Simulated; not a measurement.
Results of a calculation; reference values are marked as such.
These are the eigenvalues of the occupied orbitals of an atom or ion with whole-number occupations (eV). Code: a radial shooting solver on a logarithmic mesh with Libxc functionals. Model: scalar-relativistic Kohn-Sham, LDA (Slater exchange, Perdew-Wang correlation), spin-polarised, spherical densities, point nucleus.

1s up: -209037.7
1s down: -209037.7
2s up: -43189.17
2s down: -43189.16
2p up: -31400.79
2p down: -31400.78
3s up: -11644.93
3s down: -11644.92
3p up: -8522.029
3p down: -8522.015
3d up: -6808.414
3d down: -6808.403
4s up: -3376.066
4s down: -3376.049
4p up: -2370.741
4p down: -2370.724
4d up: -1720.102
4d down: -1720.084
4f up: -1129.433
4f down: -1129.416
5s up: -905.5811
5s down: -905.5518
5p up: -568.6859
5p down: -568.6551
5d up: -328.9871
5d down: -328.9489
6s up: -179.6686
6s down: -179.5933
5f up: -111.5982
5f down: -111.5482
6p up: -85.8324
6p down: -85.7432
6d up: -21.7773
6d down: -21.4378
7s up: -19.3749
7s down: -18.4558
7p up: -4.8936

Which element is it, and in what charge state? The configuration may be excited. Open shells, if any, are filled with parallel spins first.

Answer. Z = 115, moscovium, charge 0: Mc in [Rn] 5f14 6d10 7s2 7p3. The list shows which subshells hold electrons but not how many an open one holds; the 1s level, -7682 hartree, gives Z - s = 124.0 by -(Z - s)^2/2, which with screening and relativity narrows Z to a few neighbours, and the depths of the outer levels then fix element, charge and occupations together.

Time and hardware: the calculation behind this took 0.45 s of wall time on one thread (processor not recorded).
